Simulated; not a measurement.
Series Ru(CO)4X2: PBE-D4/def2-SVP single points on relaxed structures, gas phase. Core potentials for Ru, Sn, no spin–orbit coupling. Binding counts from free atoms in the multiplicity of their measured ground term, without zero-point energy. Singlets are spin-restricted. Names give formal oxidation states. The structures are stationary points that may keep the symmetry of their start.

```csv
species,atoms,state,geometry,HOMO (eV),LUMO (eV),gap (eV),binding per atom (eV),point group (within 0.1 Å)
cis-RuBr2(CO)4 (RuC4Br2O4),11,singlet,PBE-D4/def2-SVP,-6.17,-3.53,2.64,5.71,C2v
cis-Ru(CN)2(CO)4 (RuC6N2O4),13,singlet,PBE-D4/def2-SVP,-7.31,-3.58,3.73,6.32,C2v
trans-Ru(SiCl3)2(CO)4 (Si2RuC4Cl6O4),17,singlet,r2SCAN-D4/def2-SVP,-6.50,-3.33,3.17,5.13,Ci
trans-Ru(SnMe3)2(CO)4 (C10H18O4RuSn2),35,singlet,PBE-D4/def2-SVP,-5.23,-2.49,2.74,4.48,–
```

The gap (eV) runs from 2.64 (cis-RuBr2(CO)4) to 3.73 (cis-Ru(CN)2(CO)4).

Cost: 12 of the runs behind this (inputs of 11 to 35 atoms) took 3.3 to 37 s of wall time each (median 6.8 s), on 2 threads of AMD EPYC 7R13, plus one NVIDIA H100 GPU for 10 of the runs. The hosts and some GPUs were shared with other jobs. The program was a development build.
